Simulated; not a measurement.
The numbers below are computed, except where a source is named.
Correlation energies from several functionals, in hartree. Species: Ag [Kr] 4d10 5s1; Au+ [Xe] 4f14 5d10; P4+ [Ne] 3s1; Bk35+ [Kr] 4d10 4f14 5s2; Rg [Rn] 5f14 6d10 7s1. Level of theory: non-relativistic Kohn-Sham, r2SCAN, spin-polarised, spherical densities, point nucleus; meta-GGA in the generalised Kohn-Sham scheme (a radial shooting solver on a logarithmic mesh with Libxc functionals). Every spin shell is full or empty, so the densities are truly spherical. Functionals are evaluated on that one density, not self-consistently.

functional       Ag      Au+       P4+    Bk35+       Rg
PW92        -4.4423  -8.1754  -0.93646  -7.6508  -12.087
VWN5        -4.4620  -8.2090  -0.94127  -7.6776  -12.133
Chachiyo    -4.3820  -8.0855  -0.92103  -7.5975  -11.968
PBE         -2.4750  -4.8200  -0.40765  -4.1925  -7.3524
PBEsol      -2.8018  -5.3904  -0.48320  -4.7080  -8.1644
LYP         -2.3648  -4.2633  -0.46501  -3.6361  -6.1978
P86         -2.8035  -5.4081  -0.46457  -4.8781  -8.2142
AM05        -4.1342  -7.7044  -0.84571  -7.2267  -11.470
OP (B88)    -2.2949  -4.1857  -0.45206  -3.6031  -6.1179
TPSS        -2.4759  -4.8176  -0.40910  -4.1942  -7.3457
revTPSS     -2.5068  -4.8572  -0.41822  -4.2149  -7.3960
SCAN        -2.4746  -4.8452  -0.40505  -4.2136  -7.3974
B95         -2.9961  -5.9672  -0.49701  -5.5974  -9.1883
Tao-Mo      -2.3886  -4.7121  -0.36994  -4.1116  -7.2239

Timing: 5 timed runs behind this took 0.1 to 0.35 s of wall time each (median 0.24 s), on one thread (processor not recorded).
